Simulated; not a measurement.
Question: These are the eigenvalues of the occupied orbitals of an atom or ion with whole-number occupations (eV). Calculated with a radial shooting solver on a logarithmic mesh with Libxc functionals: Dirac Kohn-Sham, PBE, spin-unpolarised, spherical densities, point nucleus.

| orbital | eigenvalue |
|---|---|
| 1s1/2 | -188330.3 |
| 2s1/2 | -41781.03 |
| 2p1/2 | -40602.46 |
| 2p3/2 | -30752.76 |
| 3s1/2 | -14475.15 |
| 3p1/2 | -13974.40 |
| 3p3/2 | -11523.57 |
| 3d3/2 | -10852.86 |
| 3d5/2 | -10419.83 |
| 4s1/2 | -6881.554 |
| 4p1/2 | -6657.672 |
| 4p3/2 | -5808.252 |
| 5s1/2 | -3986.622 |

Which element is it, and in what charge state? The configuration may be excited. Open shells, if any, fill j = l - 1/2 first.

Answer: Z = 110, darmstadtium, charge +72: Ds72+ in [Kr] 5s2. The list shows which subshells hold electrons but not how many an open one holds; the 1s level, -6921 hartree, gives Z - s = 117.7 by -(Z - s)^2/2, which with screening and relativity narrows Z to a few neighbours, and the depths of the outer levels then fix element, charge and occupations together.

Cost: the run behind this took 0.09 s (wall time) on one thread (processor not recorded).
